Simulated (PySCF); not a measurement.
HfI4 (SMILES [I][Hf]([I])([I])[I]), singlet, at a GFN2-xTB geometry (such geometries of metal compounds can be far from the true shape) (core potentials on Hf, I); DF-PBE/def2-SV(P) (PySCF).

Starting point, a job that works:

The PySCF input:
```python
from pyscf import gto, scf, dft

mol = gto.Mole()
mol.atom = '''
Hf
I  1 2.774467
I  1 2.774467 2 109.471220
I  1 2.774467 2 109.471221 3 120.000000
I  1 2.774467 4 109.471221 3 120.000000
'''
mol.basis = 'def2-sv(p)'
mol.ecp = {'Hf': 'def2-sv(p)', 'I': 'def2-sv(p)'}
mol.verbose = 5
mol.build()

mf = dft.RKS(mol)
mf.xc = 'pbe'
mf = mf.density_fit(auxbasis='def2-universal-jkfit')
mf.kernel()
mf.analyze()
```

It converges to -1239.04906 Eh.

Edit:
```diff
 mol.ecp = {'Hf': 'def2-sv(p)', 'I': 'def2-sv(p)'}
+mol.spin = 1
 mol.build()
```

What does the program do after this edit?

spin was given the multiplicity 2S+1, but PySCF reads 2S. The program stops before any SCF cycle: `RuntimeError: Electron number 112 and spin 1 are not consistent`.

Edit:
```diff
 mf.xc = 'pbe'
+mf.max_cycles = 200
+mf.conv_tol = 1e-2
 mf = mf.density_fit(auxbasis='def2-universal-jkfit')
```

What happens when this is run?

mf.max_cycles is no attribute (max_cycle is), and conv_tol is loose. The run ends without an error, but with the wrong result: -1239.04327 Eh against -1239.04906 Eh for the correct input (3.63 kcal/mol).

Edit:
```diff
 I  1 2.774467
-I  1 2.774467 2 109.471220
+I  5 2.774467 2 109.471220
 I  1 2.774467 2 109.471221 3 120.000000
```

What happens when this is run?

Row 3 of the Z-matrix refers to an atom that comes later. The program stops before any SCF cycle: `IndexError: list index out of range`.

Edit:
```diff
 mf = dft.RKS(mol)
-mf.xc = 'pbe'
-mf = mf.density_fit(auxbasis='def2-universal-jkfit')
+mf0 = mf
+mf = mf0.density_fit(auxbasis='def2-universal-jkfit')
+mf0.xc = 'pbe'
 mf.kernel()
```

What does the program do after this edit?

xc was set on the first object after density_fit() had made a second one. The run ends without an error, but with the wrong result: -1237.33988 Eh against -1239.04906 Eh for the correct input (1072.5 kcal/mol). Signs: functional in use LDA,VWN in place of pbe.
